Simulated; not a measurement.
Values are calculated unless marked as measured or tabulated.
All-electron atom: Fm+ in [Rn] 5f12 6f1 (not the ground configuration).

Level of theory: scalar-relativistic Kohn-Sham, LDA (Slater exchange, Perdew-Wang correlation), spin-unpolarised, spherical densities, point nucleus (a radial shooting solver on a logarithmic mesh with Libxc functionals).

Energy parts (Ry):
part                        energy
total                  -69432.5262
kinetic                 85303.3982
electron-nucleus      -179117.9827
Hartree                 25450.2314
exchange-correlation    -1068.1732

Orbitals (lengths in bohr, moments of r in powers of bohr):
orbital,occ.,eigenvalue (Ry),<1/r>
1s,2,-10503.04,144.9
2s,2,-2030.117,34.14
2p,6,-1628.028,26.91
3s,2,-526.3018,12.45
3p,6,-416.9625,10.45
3d,10,-334.9673,9.592
4s,2,-140.8293,5.453
4p,6,-105.2952,4.663
4d,10,-74.08166,4.207
4f,14,-42.48765,3.869
5s,2,-32.98690,2.528
5p,6,-21.56309,2.139
5d,10,-10.86581,1.795
5f,12,-1.21179,1.214
6s,2,-5.27908,1.064
6p,6,-2.68298,0.8085
6f,1,-0.18273,0.1308

The highest occupied level is 6f at -2.486 eV. The density falls to 0.001 e/bohr^3 at r = 3.55 bohr.

Run time: the calculation behind this took 0.19 s (wall time) on one thread (processor not recorded).
